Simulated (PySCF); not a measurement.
# Shapes and spin states of HEsO

These are results of PySCF, PBE0, basis Es Stuttgart RSC 1997 with ECP60, O def2-SVP, H def2-SVP (scalar-relativistic core potentials, no spin–orbit coupling, density fitting), not measurements.

Relaxations began from a few typed shapes and spin states; open shells are unrestricted. The search is not exhaustive: other isomers or separated fragments can lie lower, and high-lying points may rest on an excited occupation.

(1) Which is the lowest minimum found?
A. quintet Cs: Es–H 1.991 Å, Es–O 1.806 Å; H–Es–O 107.9°
B. broken-symmetry Ms = 1 (⟨S²⟩ 2.71) C∞v: Es–H 2.038 Å, Es–O 1.832 Å; H–Es–O 180.0°
C. broken-symmetry Ms = 1 (⟨S²⟩ 2.99) Cs: Es–H 1.994 Å, Es–O 1.807 Å; H–Es–O 104.5°

Answers

(1) A. The others lie at 98.2 (broken-symmetry Ms = 1 Cs), 102.8 (broken-symmetry Ms = 1 C∞v) kJ/mol above it.

Formally Es is in oxidation state +3, with 10 electrons left for the f, d and s shells; the Mulliken f population is 10.31 and the spin on Es 3.89.

For the lowest minimum: other spin states or occupations of the open shell can lie lower. The pruned grid is coarse for the open f shell: energies are uncertain by about 2 kJ/mol and soft modes are noisy. No spin–orbit coupling is included, which matters more the heavier the element.

The electron or spin density has lower symmetry than the nuclear frame for the broken-symmetry Ms = 1 (⟨S²⟩ 2.71) C∞v at 102.8 kJ/mol.

Time and hardware: 3 timed runs behind this (inputs of 3 atoms) took 79 s to 2.7 min of wall time each, on 4 threads (processor not recorded).
